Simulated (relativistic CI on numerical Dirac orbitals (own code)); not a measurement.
Radial Dirac CI calculation of Db II.

Command:

```sh
python run_levels.py task.json out
```

Input:

```
atom Db  Z=105  charge=1  electrons=104
nucleus A=268  rms_radius_fm=5.9599
hamiltonian dirac-coulomb  breit=on  qed=on  c_scale=10
orbitals kli  potential=per-configuration
slater_scale 1
correlation none
mixing on
grid step=0.0125 r_max=161.8
scf mixing=0.1 start=green max_iterations=150 tolerance=2e-08 node_fill=0
configurations
  [Rn] 5f14 6d2 7s2
end
```

Output:

```
SCF 1: [Rn] 5f14 6d2 7s2
 iter      energy (Ha)   residual   last orbital (Ha)
    1    -35145.851864   1.61e+00     -0.62692
    2    -35149.011685   1.33e+00     -0.58095
    3    -35154.953960   2.29e-01     -0.43493
    4    -35155.103154   2.53e-01     -0.44901
    5    -35155.264493   4.88e-02     -0.43858
    6    -35155.262884   5.47e-02     -0.43872
    7    -35155.270724   1.01e-02     -0.44531
    8    -35155.270800   3.21e-03     -0.44418
    9    -35155.270778   4.77e-04     -0.44344
   10    -35155.270810   8.55e-05     -0.44350
   11    -35155.270810   2.91e-05     -0.44349
   12    -35155.270810   1.00e-06     -0.44349
   13    -35155.270810   1.36e-06     -0.44349
   14    -35155.270810   7.50e-08     -0.44349
   15    -35155.270810   2.20e-08     -0.44349
   16    -35155.270810   2.32e-08     -0.44349
   17    -35155.270810   2.08e-08     -0.44349
   18    -35155.270810   1.67e-08     -0.44349
orbital energies (Ha): 5f5/2 -1.7715  5f7/2 -1.7701  6s -2.3227  6p1/2 -1.5927  6p3/2 -1.5880  7s -0.4435  6d3/2 -0.5438  6d5/2 -0.5432
configuration averages (Ha): Dirac-Coulomb, Breit, QED
  6d2                         -35155.270810    0.506921   15.250849
levels: no., configuration, term, J, E (cm-1), weight
   1 6d2                    3F   2                0.0  1.00
   2 6d2                    3F   3               66.9  1.00
   3 6d2                    3F   4              155.2  1.00
   4 6d2                    1D   2             8344.1  1.00
   5 6d2                    3P   0             9460.7  1.00
   6 6d2                    3P   1             9482.6  1.00
   7 6d2                    3P   2             9528.9  1.00
   8 6d2                    1G   4            12740.7  1.00
   9 6d2                    1S   0            31816.6  1.00
lowest total energy -35139.540947 Ha
end: converged
```

Against the reference input this run has: SCF mixing 0.1, node fill of the KLI weights 0, speed of light × 10. The reference run ends at -39591.733722 Ha with Breit and QED terms. With a changed speed of light or nuclear radius the levels are not those of the real ion, and the QED model is not rescaled.

With so few configurations and no correlation, terms lie too far apart (by 10 to 50 % or more near neutrality), their order can be wrong, and levels of other configurations are missing. Terms and fine structure of an open d or f shell near neutrality can be off by tens of per cent either way.
